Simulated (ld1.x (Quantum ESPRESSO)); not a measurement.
**Building the TM potential for zirconium (PBE, fully relativistic).**

ld1.x (Quantum ESPRESSO) 7.5 was run on this input:

```
&input
   title='Zr', zed=40., rel=2, dft='PBE', iswitch=3,
   config='[Kr] 4d2 5s2 5p0', rel_dist='average',
   nld=5, rlderiv=3.40, eminld=-4.0, emaxld=5.0, deld=0.02
 /
 &inputp
   pseudotype=2, tm=.true., lloc=1,
   nlcc=.true., new_core_ps=.true.,
   file_pseudopw='Zr.UPF', file_wfcaegen='ae.wfc', file_wfcncgen='nc.wfc', file_beta='beta', file_chi='chi'
 /
3
5S  1  0   2.00   0.00  3.15  3.15  0.0
4D  3  2   2.00   0.00  2.75  2.75  0.0
4P  2  1   6.00   0.00  2.20  2.20  0.0
 &test
   configts(1)='4p6 4d2 5s2 5p0'
 /
```

Command:

```bash
ld1.x < Zr.in > Zr.out
```

The program printed (shortened: banner, matrices, multipoles, cross overlaps and the repeated all-electron block are left out):

```
Program LD1 v.7.5
     --------------------------- All-electron run ----------------------------

     Zr
     dirac relativistic calculation

     atomic number is 40.00
     dft =PBE   lsd =0 sic =0 latt =0  beta=0.20 tr2=1.0E-14
     Exchange-correlation= PBE
                           (   1   4   3   4   0   0   0)
     mesh =1225 r(mesh) = 100.59681 a.u. xmin = -7.00 dx = 0.01250
     1 Ry =  13.60569312 eV, c = 137.03599908

     n l j   nl                  e(Ry)          e(Ha)          e(eV)
     Spin orbit split results
     1 0 0.5 1S 1( 2.00)     -1309.5445      -654.7722    -17817.2603
     2 0 0.5 2S 1( 2.00)      -181.4168       -90.7084     -2468.3015
     2 1 0.5 2P 1( 2.00)      -166.0642       -83.0321     -2259.4189
     2 1 1.5 2P 1( 4.00)      -159.7538       -79.8769     -2173.5610
     3 0 0.5 3S 1( 2.00)       -29.7335       -14.8667      -404.5446
     3 1 0.5 3P 1( 2.00)       -24.0189       -12.0094      -326.7931
     3 1 1.5 3P 1( 4.00)       -23.0143       -11.5071      -313.1251
     4 0 0.5 4S 1( 2.00)        -4.0042        -2.0021       -54.4800
     4 1 0.5 4P 1( 2.00)        -2.4738        -1.2369       -33.6581
     4 1 1.5 4P 1( 4.00)        -2.3435        -1.1717       -31.8846
     3 2 1.5 3D 1( 4.00)       -12.9424        -6.4712      -176.0901
     3 2 2.5 3D 1( 6.00)       -12.7589        -6.3794      -173.5934
     4 2 1.5 4D 1( 0.80)        -0.2703        -0.1351        -3.6770
     4 2 2.5 4D 1( 1.20)        -0.2608        -0.1304        -3.5481
     5 0 0.5 5S 1( 2.00)        -0.3262        -0.1631        -4.4387
     5 1 0.5 5P 1( 0.00)        -0.1129        -0.0565        -1.5361
     5 1 1.5 5P 1( 0.00)        -0.1057        -0.0529        -1.4385
     Averaged results
     1 0     1S 1( 2.00)     -1309.5445      -654.7722    -17817.2603
     2 0     2S 1( 2.00)      -181.4168       -90.7084     -2468.3015
     2 1     2P 1( 6.00)      -161.8573       -80.9286     -2202.1803
     3 0     3S 1( 2.00)       -29.7335       -14.8667      -404.5446
     3 1     3P 1( 6.00)       -23.3491       -11.6746      -317.6811
     4 0     4S 1( 2.00)        -4.0042        -2.0021       -54.4800
     4 1     4P 1( 6.00)        -2.3869        -1.1935       -32.4757
     3 2     3D 1(10.00)       -12.8323        -6.4161      -174.5920
     4 2     4D 1( 2.00)        -0.2646        -0.1323        -3.5997
     5 0     5S 1( 2.00)        -0.3262        -0.1631        -4.4387
     5 1     5P 1( 0.00)        -0.1081        -0.0541        -1.4711

     final scf error:  5.6E-15 reached in  24 iterations

     Etot =   -7197.917214 Ry,   -3598.958607 Ha,  -97932.652734 eV

     Ekin =    7438.555488 Ry,    3719.277744 Ha,  101206.703250 eV
     Encl =  -17370.853172 Ry,   -8685.426586 Ha, -236342.497545 eV
     Eh   =    2962.544383 Ry,    1481.272191 Ha,   40307.469732 eV
     Exc  =    -228.163912 Ry,    -114.081956 Ha,   -3104.328171 eV

     normalization and overlap integrals

     s(1S/1S) =  1.000000  <r> =   0.0371  <r2> =    0.0019  r(max) =   0.0241
     s(2S/2S) =  1.000000  <r> =   0.1623  <r2> =    0.0311  r(max) =   0.1368
     s(2P/2P) =  1.000000  <r> =   0.1387  <r2> =    0.0236  r(max) =   0.1066
     s(2P/2P) =  1.000000  <r> =   0.1430  <r2> =    0.0250  r(max) =   0.1107
     s(3S/3S) =  1.000000  <r> =   0.4583  <r2> =    0.2409  r(max) =   0.4060
     s(3P/3P) =  1.000000  <r> =   0.4549  <r2> =    0.2415  r(max) =   0.3960
     s(3P/3P) =  1.000000  <r> =   0.4654  <r2> =    0.2525  r(max) =   0.4060
     s(4S/4S) =  1.000000  <r> =   1.2130  <r2> =    1.6693  r(max) =   1.0764
     s(4P/4P) =  1.000000  <r> =   1.3479  <r2> =    2.0865  r(max) =   1.1602
     s(4P/4P) =  1.000000  <r> =   1.3791  <r2> =    2.1847  r(max) =   1.1896
     s(3D/3D) =  1.000000  <r> =   0.4505  <r2> =    0.2456  r(max) =   0.3451
     s(3D/3D) =  1.000000  <r> =   0.4540  <r2> =    0.2493  r(max) =   0.3495
     s(4D/4D) =  1.000000  <r> =   2.2806  <r2> =    6.5257  r(max) =   1.5859
     s(4D/4D) =  1.000000  <r> =   2.3098  <r2> =    6.7016  r(max) =   1.6058
     s(5S/5S) =  1.000000  <r> =   3.7285  <r2> =   15.8869  r(max) =   3.1538
     s(5P/5P) =  1.000000  <r> =   5.0761  <r2> =   30.0065  r(max) =   4.0496
     s(5P/5P) =  1.000000  <r> =   5.2073  <r2> =   31.5798  r(max) =   4.1521

     ------------------------ End of All-electron run ------------------------

     --------------------- Generating NC pseudopotential ---------------------

      Generating local pot.: lloc=1, j= 0.50, matching radius rcloc =   2.2000

      Generating local pot.: lloc=1, j= 1.50, matching radius rcloc =   2.2000

      Computing core charge for nlcc:

       r > 0.85 : true rho core
      Core charge pseudized with two Bessel functions
      Integrated core pseudo-charge :  13.07

     Fully relativistic calculation: |psi|^2

     Wfc 5S LC norm =  0.99997263 SC norm =  0.00002570 missing  0.00000167

     Wfc 4D LC norm =  0.99992193 SC norm =  0.00007805 missing  0.00000001

     Wfc 4D LC norm =  0.99992359 SC norm =  0.00007482 missing  0.00000159

      Wfc   5S  rcut= 3.115  Using Troullier-Martins method

      Wfc   4D  rcut= 2.749  Using Troullier-Martins method

      Wfc   4D  rcut= 2.749  Using Troullier-Martins method

     ------------------- End of pseudopotential generation -------------------

     Computing logarithmic derivative in   3.42085
     Computing logarithmic derivative in   3.42085
     Computing the partial wave expansion
     R is outside the sphere for l=    0 j= 0.50
       no projector for channel:   1
       no projector for channel:   1
     R is outside the sphere for l=    2 j= 1.50
     R is outside the sphere for l=    2 j= 2.50

     ---------------------- Testing the pseudopotential ----------------------

     Zr
     dirac relativistic calculation

     atomic number is 40.00   valence charge is 10.00
     dft =PBE   lsd =0 sic =0 latt =0  beta=0.20 tr2=1.0E-14
     mesh =1225 r(mesh) = 100.59681 xmin = -7.00 dx = 0.01250

     n l  j  nl             e AE (Ry)       e PS (Ry)    De AE-PS (Ry)
     2 1 0.5 4P   1( 2.00)       -2.47383       -2.38606       -0.08777  !
     2 1 1.5 4P   1( 4.00)       -2.34347       -2.38606        0.04259  !
     3 2 1.5 4D   1( 0.80)       -0.27026       -0.27026       -0.00000
     3 2 2.5 4D   1( 1.20)       -0.26078       -0.26078        0.00000
     1 0 0.5 5S   1( 2.00)       -0.32624       -0.32624        0.00000
     3 1 0.5 5P   1( 0.00)       -0.11290       -0.11348        0.00057
     3 1 1.5 5P   1( 0.00)       -0.10573       -0.11348        0.00775  !

     eps = 7.9E-15  iter = 21

     Etot =   -7197.917214 Ry,   -3598.958607 Ha,  -97932.652734 eV
     Etotps =   -96.314232 Ry,     -48.157116 Ha,   -1310.421891 eV

     Ekin =      23.820651 Ry,      11.910326 Ha,     324.096470 eV
     Encl =    -122.001568 Ry,     -61.000784 Ha,   -1659.915892 eV
     Ehrt =      47.410765 Ry,      23.705382 Ha,     645.056313 eV
     Ecxc =     -46.025080 Ry,     -23.012540 Ha,    -626.203113 eV
     (Ecc =     -35.100548 Ry,     -17.550274 Ha,    -477.567278 eV)
     Epseu=       0.481000 Ry,       0.240500 Ha,       6.544332 eV

     ---------------------- End of pseudopotential test ----------------------
```

Note: ghost state, extra bound levels that the all-electron valence spectrum of the same l lacks: s at -34.3 eV. A true bound ghost makes a file unfit for plane-wave use. The potential misses its own reference levels by up to 1.2 eV, so it is not fit for use.

Generation and configuration tests took about 1.7 s on one core of a shared server CPU.

Transferability test of the new file with ld1.x, input:

```
&input
   title='Zr', zed=40., rel=2, dft='PBE', iswitch=2,
   config='[Kr] 4d2 5s2 5p0', rel_dist='average'
 /
 &test
   file_pseudo='Zr.UPF', nconf=8,
   configts(1)='4p6 4d2 5s2 5p0',
   configts(2)='4p6 4d2 5s1 5p0',
   configts(3)='4p6 4d2 5s0 5p0',
   configts(4)='4p6 4d1 5s0 5p0',
   configts(5)='4p6 4d2 5s0 5p2',
   configts(6)='4p6 4d0 5s0 5p0',
   configts(7)='4p5 4d2 5s2 5p0',
   configts(8)='4p6 4d2 5s1.5 5p0'
 /
```

```bash
ld1.x < Zr.test.in > Zr.test.out
```

Pseudopotential blocks of its output, shortened (energy terms left out; the distinct warnings before each block abridged to one line each):

```
     ---------------------- Testing the pseudopotential ----------------------

     n l  j  nl             e AE (Ry)       e PS (Ry)    De AE-PS (Ry)
     2 1 0.5 4P   1( 2.00)       -2.47383       -2.38606       -0.08777  !
     2 1 1.5 4P   1( 4.00)       -2.34347       -2.38606        0.04259  !
     3 2 1.5 4D   1( 0.80)       -0.27026       -0.27026       -0.00000
     3 2 2.5 4D   1( 1.20)       -0.26078       -0.26078        0.00000
     1 0 0.5 5S   1( 2.00)       -0.32624       -0.32624        0.00000
     3 1 0.5 5P   1( 0.00)       -0.11290       -0.11348        0.00057
     3 1 1.5 5P   1( 0.00)       -0.10573       -0.11348        0.00775  !

     eps = 6.3E-15  iter = 21

     Etot =   -7197.917214 Ry,   -3598.958607 Ha,  -97932.652734 eV
     Etotps =   -96.314232 Ry,     -48.157116 Ha,   -1310.421889 eV

     ---------------------- End of pseudopotential test ----------------------

          ---------------------- Testing the pseudopotential ----------------------

     n l  j  nl             e AE (Ry)       e PS (Ry)    De AE-PS (Ry)
     2 1 0.5 4P   1( 2.00)       -2.96467       -2.87183       -0.09284  !
     2 1 1.5 4P   1( 4.00)       -2.83435       -2.87183        0.03748  !
     3 2 1.5 4D   1( 0.80)       -0.73989       -0.73818       -0.00171
     3 2 2.5 4D   1( 1.20)       -0.72951       -0.72785       -0.00166
     1 0 0.5 5S   1( 1.00)       -0.73080       -0.73140        0.00060
     3 1 0.5 5P   1( 0.00)       -0.46813       -0.46982        0.00169
     3 1 1.5 5P   1( 0.00)       -0.45647       -0.46982        0.01335  !

     eps = 7.6E-15  iter = 22

     Etot =   -7197.392637 Ry,   -3598.696318 Ha,  -97925.515499 eV
     Etotps =   -95.789413 Ry,     -47.894706 Ha,   -1303.281356 eV
     dEtot_ae =       0.524577 Ry
     dEtot_ps =       0.524819 Ry,   Delta E=      -0.000242 Ry

     ---------------------- End of pseudopotential test ----------------------

          ---------------------- Testing the pseudopotential ----------------------

     n l  j  nl             e AE (Ry)       e PS (Ry)    De AE-PS (Ry)
     2 1 0.5 4P   1( 2.00)       -3.53661       -3.43590       -0.10071  !
     2 1 1.5 4P   1( 4.00)       -3.40581       -3.43590        0.03009  !
     3 2 1.5 4D   1( 0.80)       -1.27825       -1.27407       -0.00418
     3 2 2.5 4D   1( 1.20)       -1.26684       -1.26276       -0.00407
     1 0 0.5 5S   1( 0.00)       -1.17863       -1.18082        0.00219
     3 1 0.5 5P   1( 0.00)       -0.86860       -0.87292        0.00432
     3 1 1.5 5P   1( 0.00)       -0.85227       -0.87292        0.02065  !

     eps = 6.2E-15  iter = 24

     Etot =   -7196.441559 Ry,   -3598.220779 Ha,  -97912.575424 eV
     Etotps =   -94.837052 Ry,     -47.418526 Ha,   -1290.323827 eV
     dEtot_ae =       1.475655 Ry
     dEtot_ps =       1.477180 Ry,   Delta E=      -0.001525 Ry

     ---------------------- End of pseudopotential test ----------------------

          Warning: n=1, l=0 expected 0 nodes, found 1
     ---------------------- Testing the pseudopotential ----------------------

     n l  j  nl             e AE (Ry)       e PS (Ry)    De AE-PS (Ry)
     2 1 0.5 4P   1( 2.00)       -4.43993       -4.33235       -0.10759  !
     2 1 1.5 4P   1( 4.00)       -4.30457       -4.33235        0.02777  !
     3 2 1.5 4D   1( 0.40)       -2.08080       -2.07183       -0.00897  !
     3 2 2.5 4D   1( 0.60)       -2.06705       -2.05833       -0.00872  !
     1 0 0.5 5S   1( 0.00)       -1.78532       -1.93105        0.14573  !
     3 1 0.5 5P   1( 0.00)       -1.40981       -1.42184        0.01203  !
     3 1 1.5 5P   1( 0.00)       -1.38662       -1.42184        0.03522  !

     eps = 5.6E-16  iter = 14

     Etot =   -7194.778759 Ry,   -3597.389379 Ha,  -97889.951881 eV
     Etotps =   -93.180453 Ry,     -46.590226 Ha,   -1267.784645 eV
     dEtot_ae =       3.138455 Ry
     dEtot_ps =       3.133780 Ry,   Delta E=       0.004675 Ry

     ---------------------- End of pseudopotential test ----------------------

          ---------------------- Testing the pseudopotential ----------------------

     n l  j  nl             e AE (Ry)       e PS (Ry)    De AE-PS (Ry)
     2 1 0.5 4P   1( 2.00)       -2.64828       -2.53189       -0.11639  !
     2 1 1.5 4P   1( 4.00)       -2.51767       -2.53189        0.01422  !
     3 2 1.5 4D   1( 0.80)       -0.41806       -0.40328       -0.01478  !
     3 2 2.5 4D   1( 1.20)       -0.40774       -0.39317       -0.01458  !
     1 0 0.5 5S   1( 0.00)       -0.42363       -0.41852       -0.00512  !
     3 1 0.5 5P   1( 0.67)       -0.19216       -0.18785       -0.00431
     3 1 1.5 5P   1( 1.33)       -0.18351       -0.18785        0.00434

     eps = 6.9E-15  iter = 22

     Etot =   -7197.460845 Ry,   -3598.730423 Ha,  -97926.443528 eV
     Etotps =   -95.870001 Ry,     -47.935001 Ha,   -1304.377815 eV
     dEtot_ae =       0.456368 Ry
     dEtot_ps =       0.444231 Ry,   Delta E=       0.012137 Ry

     ---------------------- End of pseudopotential test ----------------------

          ---------------------- Testing the pseudopotential ----------------------

     n l  j  nl             e AE (Ry)       e PS (Ry)    De AE-PS (Ry)
     2 1 0.5 4P   1( 2.00)       -5.44545       -5.32738       -0.11807  !
     2 1 1.5 4P   1( 4.00)       -5.30416       -5.32738        0.02322  !
     3 2 1.5 4D   1( 0.00)       -2.98071       -2.96228       -0.01842  !
     3 2 2.5 4D   1( 0.00)       -2.96452       -2.94664       -0.01788  !
     1 0 0.5 5S   1( 0.00)       -2.44997       -2.92551        0.47554  !
     3 1 0.5 5P   1( 0.00)       -2.00908       -2.03538        0.02630  !
     3 1 1.5 5P   1( 0.00)       -1.97826       -2.03538        0.05713  !

     eps = 4.8E-17  iter = 12

     Etot =   -7192.264138 Ry,   -3596.132069 Ha,  -97855.738715 eV
     Etotps =   -90.678790 Ry,     -45.339395 Ha,   -1233.747792 eV
     dEtot_ae =       5.653076 Ry
     dEtot_ps =       5.635442 Ry,   Delta E=       0.017634 Ry

     ---------------------- End of pseudopotential test ----------------------

          BEWARE! Errors in PS-KS equations
     Warning: n=2, l=1 expected 0 nodes, found 1
     Warning: n=3, l=2 expected 0 nodes, found 1
     ---------------------- Testing the pseudopotential ----------------------

     n l  j  nl             e AE (Ry)       e PS (Ry)    De AE-PS (Ry)
     2 1 0.5 4P   1( 1.67)       -3.32180       -6.55399        3.23218  !
     2 1 1.5 4P   1( 3.33)       -3.18483       -6.55399        3.36916  !
     3 2 1.5 4D   1( 0.80)       -0.98086       -1.25128        0.27042  !
     3 2 2.5 4D   1( 1.20)       -0.96802       -1.23806        0.27005  !
     1 0 0.5 5S   1( 2.00)       -0.83664       -0.84726        0.01062  !
     3 1 0.5 5P   1( 0.00)       -0.53947       -0.50118       -0.03829  !
     3 1 1.5 5P   1( 0.00)       -0.52495       -0.50118       -0.02377  !

     eps = 6.8E-15  iter = 38

     Etot =   -7195.122678 Ry,   -3597.561339 Ha,  -97894.631145 eV
     Etotps =   -88.924293 Ry,     -44.462146 Ha,   -1209.876639 eV
     dEtot_ae =       2.794535 Ry
     dEtot_ps =       7.389940 Ry,   Delta E=      -4.595404 Ry

     ---------------------- End of pseudopotential test ----------------------

          ---------------------- Testing the pseudopotential ----------------------

     n l  j  nl             e AE (Ry)       e PS (Ry)    De AE-PS (Ry)
     2 1 0.5 4P   1( 2.00)       -2.70806       -2.61812       -0.08995  !
     2 1 1.5 4P   1( 4.00)       -2.57778       -2.61812        0.04034  !
     3 2 1.5 4D   1( 0.80)       -0.49556       -0.49482       -0.00074
     3 2 2.5 4D   1( 1.20)       -0.48566       -0.48493       -0.00072
     1 0 0.5 5S   1( 1.50)       -0.52262       -0.52284        0.00022
     3 1 0.5 5P   1( 0.00)       -0.28376       -0.28477        0.00102
     3 1 1.5 5P   1( 0.00)       -0.27428       -0.28477        0.01049  !

     eps = 5.8E-15  iter = 25

     Etot =   -7197.705553 Ry,   -3598.852776 Ha,  -97929.772938 eV
     Etotps =   -96.102523 Ry,     -48.051261 Ha,   -1307.541430 eV
     dEtot_ae =       0.211661 Ry
     dEtot_ps =       0.211710 Ry,   Delta E=      -0.000049 Ry

     ---------------------- End of pseudopotential test ----------------------
```
